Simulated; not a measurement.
The numbers below are computed, except where a source is named.
The phosphorus ion P4+, configuration [Ne] 3s0.75 4f0.25 (fractional occupations, a model configuration). Level of theory: Dirac Kohn-Sham, LDA (Slater exchange, Perdew-Wang correlation), spin-unpolarised, spherical densities, finite nucleus; open shells fill j = l - 1/2 first; Fermi nuclear charge, rms radius 3.1889 fm (a radial shooting solver on a logarithmic mesh with Libxc functionals).

Spin-orbit splittings of the eigenvalues, e(l+1/2) - e(l-1/2), with zeta = 2 splitting/(2l+1) and mean radii in bohr:

shell  occ.  splitting (eV)  zeta (eV)  <r> j=l-1/2  <r> j=l+1/2
2p        6          0.9313     0.6208       0.4795       0.4817
3p        0          0.1164    0.07759        1.705        1.709
4f     0.25       0.0005277  0.0001508        3.814        3.814

Run time: the run behind this took 0.09 s on one thread (processor not recorded).
